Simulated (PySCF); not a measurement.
H₂MgSSe, singlet, at a GFN2-xTB geometry (such geometries of metal compounds can be far from the true shape).

Input for PySCF:
```python
from pyscf import gto, scf, dft, solvent

mol = gto.Mole()
mol.atom = '''
    Mg   -0.292111    0.021580   -0.890622
    S     0.778836    1.615748   -2.169759
    H     0.289756    1.296497   -3.359348
    Se   -0.232090   -0.757475    1.393344
    H    -1.354733   -1.653274    1.389272
'''
mol.basis = '6-31g'
mol.charge = 0
mol.spin = 0
mol.verbose = 4
mol.build()

mf = dft.RKS(mol)
mf.xc = 'pbe0'
mf = mf.PCM()
mf.with_solvent.method = 'IEF-PCM'
mf.with_solvent.eps = 8.93
mf.kernel()
```

Q: What does this run give for the HOMO-LUMO gap, HOMO energy, nuclear repulsion energy, Mulliken (on the basis functions themselves) charges in atom order, dipole moment?

A: 
| Property | Result |
|---|---|
| HOMO-LUMO gap | 5.34 eV |
| HOMO energy | -6.67 eV |
| nuclear repulsion energy | 227.3208 Eh |
| Mulliken (on the basis functions themselves) charges in atom order | Mg1 1.00, S2 -0.64, H3 0.11, Se4 -0.50, H5 0.03 |
| dipole moment | 7.43 D |
